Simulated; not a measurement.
cis-[Co(py)2(ox)2]2- (C14H10CoN2O8²⁻). Charge -2, multiplicity 2. Geometry PBE-D4/def2-SVP; atoms count from 1.

Cartesian coordinates in Å:
```
Co -0.644 0.640 -0.207
N -0.724 -1.171 0.478
C -0.156 -1.491 1.680
C -0.434 -2.684 2.342
C -1.340 -3.613 1.778
C -1.938 -3.259 0.539
C -1.616 -2.050 -0.068
H 0.520 -0.728 2.092
H 0.064 -2.888 3.304
H -1.587 -4.557 2.288
H -2.654 -3.932 0.040
H -2.038 -1.729 -1.032
N 1.292 0.607 -0.295
C 1.940 -0.283 -1.107
C 3.290 -0.156 -1.424
C 4.039 0.929 -0.910
C 3.349 1.857 -0.086
C 1.999 1.669 0.191
H 1.312 -1.093 -1.504
H 3.758 -0.912 -2.076
H 5.104 1.060 -1.158
H 3.867 2.726 0.350
H 1.416 2.347 0.832
O -2.561 0.754 -0.023
C -2.939 1.302 1.101
O -4.110 1.499 1.435
C -1.752 1.689 2.046
O -1.935 2.218 3.144
O -0.573 1.379 1.562
O -0.806 -0.008 -2.005
C -0.901 0.947 -2.899
O -1.057 0.756 -4.106
C -0.770 2.386 -2.293
O -0.804 3.387 -3.015
O -0.612 2.400 -0.997
```

Single mean-field runs in def2-TZVP are fitted with def2-universal-jkfit. A multiply charged anion in the gas phase is held together partly by the finite basis. The highest occupied level of the charge -2 doublet lies above zero (up to 2.70 eV). The electron is either unbound and held by the finite basis, or the level is raised by self-interaction error. The name describes the quartet; other states may take another shape. At PBE0-D4/def2-TZVP a quartet of charge -2 lies 0.82 eV below the doublet, each at its own geometry.

(1) Estimate the Mulliken populations of the heavy atoms from the PBE0/def2-TZVP orbitals of the program.

(2) Where does the spin sit?

(3) And the Mayer bond orders between heavy atoms (over 0.3)?

## Answers

(1) 
```csv
atom,charge (e),spin (α − β),d electrons
Co1,0.12,0.15,7.43
N2,0.09,0.12,–
C3,-0.10,0.11,–
C4,-0.10,-0.05,–
C5,-0.18,0.24,–
C6,-0.11,-0.01,–
C7,-0.08,0.06,–
N13,0.09,0.12,–
C14,-0.10,0.11,–
C15,-0.10,-0.05,–
C16,-0.18,0.24,–
C17,-0.11,-0.01,–
C18,-0.08,0.06,–
O24,-0.33,-0.02,–
C25,0.24,0.00,–
O26,-0.42,0.00,–
C27,0.24,0.00,–
O28,-0.42,0.00,–
O29,-0.39,0.00,–
O30,-0.39,0.00,–
C31,0.24,0.00,–
O32,-0.42,0.00,–
C33,0.24,0.00,–
O34,-0.42,0.00,–
O35,-0.33,-0.02,–
```
Mulliken values depend strongly on the basis.

(2) Summed by element: Co 0.15, N 0.25, C 0.71, H -0.06, O -0.05, of 1 unpaired in all. Largest on single atoms: C5 0.24, C16 0.24, Co1 0.15.

(3) Co1–N2 0.63 (1.94 Å); Co1–N13 0.63 (1.94 Å); Co1–O24 0.62 (1.93 Å); Co1–O29 0.61 (1.92 Å); Co1–O30 0.61 (1.92 Å); Co1–O35 0.62 (1.93 Å); N2–C3 1.27 (1.37 Å); N2–C7 1.32 (1.37 Å); C3–C4 1.47 (1.39 Å); C4–C5 1.35 (1.41 Å); C5–C6 1.30 (1.42 Å); C6–C7 1.48 (1.39 Å); N13–C14 1.27 (1.37 Å); N13–C18 1.32 (1.37 Å); C14–C15 1.47 (1.39 Å); C15–C16 1.35 (1.41 Å); C16–C17 1.30 (1.42 Å); C17–C18 1.48 (1.39 Å); O24–C25 1.39 (1.31 Å); C25–O26 2.01 (1.23 Å); C25–C27 0.88 (1.57 Å); C27–O28 2.02 (1.23 Å); C27–O29 1.36 (1.31 Å); O30–C31 1.36 (1.31 Å); C31–O32 2.02 (1.23 Å); C31–C33 0.88 (1.57 Å); C33–O34 2.01 (1.23 Å); C33–O35 1.39 (1.31 Å).
